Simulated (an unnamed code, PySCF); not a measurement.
Process, species as SMILES: CCCC=O -> CC[CH]C=O + H atom (the C-H bond at the site shown breaks; other sites are not compared here)
Structures are relaxed separately at B3LYP-D3(BJ)/def2-TZVP in the unnamed code, one conformer each, not searched for the lowest. Markedly spin-contaminated UHF reference, which strains HF, MP2 and, less, CCSD(T): CC[CH]C=O.
Geometry of the first species:
```
C
H 1 1.0921
H 1 1.0921 2 105.75
C 1 1.5220 2 109.01 3 -117.07
H 4 1.0984 1 111.39 2 -64.37
H 4 1.0984 5 104.53 1 120.40
C 4 1.5038 5 106.91 6 113.13
O 7 1.2038 4 125.05 5 124.25
H 7 1.1117 8 120.27 4 180.00
C 1 1.5256 2 110.19 3 119.07
H 10 1.0910 1 111.15 2 -58.16
H 10 1.0928 11 107.68 1 -122.14
H 10 1.0928 11 107.68 12 -115.72
```

Quantity: bond dissociation energy (electronic energy difference), in eV. Cores are frozen in the correlated levels unless marked. UHF or UKS for open shells. Spin-orbit coupling is left out. No relativistic terms. 

```tsv
level	program	bond dissociation energy (eV)
r2SCAN/def2-TZVPD	unnamed code	3.91
BHLYP/def2-TZVPD	unnamed code	4.00
TPSSh-D3(BJ)/def2-TZVPD	PySCF + dftd3	4.03
r2SCANh-D4/def2-TZVPD	unnamed code + dftd4	3.93
M06-2X/def2-TZVPD	PySCF	4.14
HSE06-D4/def2-TZVPD	unnamed code + dftd4	3.99
HSE06/def2-TZVPD	unnamed code	3.98
wB97X-V/def2-TZVPD	unnamed code	4.15
MP2/STO-3G	unnamed code	5.19
```
